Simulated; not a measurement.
Values are calculated unless marked as measured or tabulated.
Q: The actinium ion Ac10+ is in [Xe] 4f14 5d10 6s1. Code: a radial shooting solver on a logarithmic mesh with Libxc functionals. Model: Dirac Kohn-Sham, relativistic LDA (MacDonald-Vosko exchange, VWN5 correlation), spin-unpolarised, spherical densities, finite nucleus; Fermi nuclear charge, rms radius of each element as measured or else 0.836 A^(1/3) + 0.57 fm. Sub-shells are occupied by j as written (lower j first in brackets). One electron is removed from 5p3/2, 5d5/2, 6s1/2, 5d3/2 in turn, with full relaxation. Which removal costs least, and what does each cost?

A: 6s1/2 163.70 eV; 5d5/2 215.47 eV; 5d3/2 222.26 eV; 5p3/2 304.43 eV. The 6s1/2 electron leaves first.

Time and hardware: 5 timed runs behind this took 0.14 to 0.15 s of wall time each (median 0.14 s), on one thread (processor not recorded).
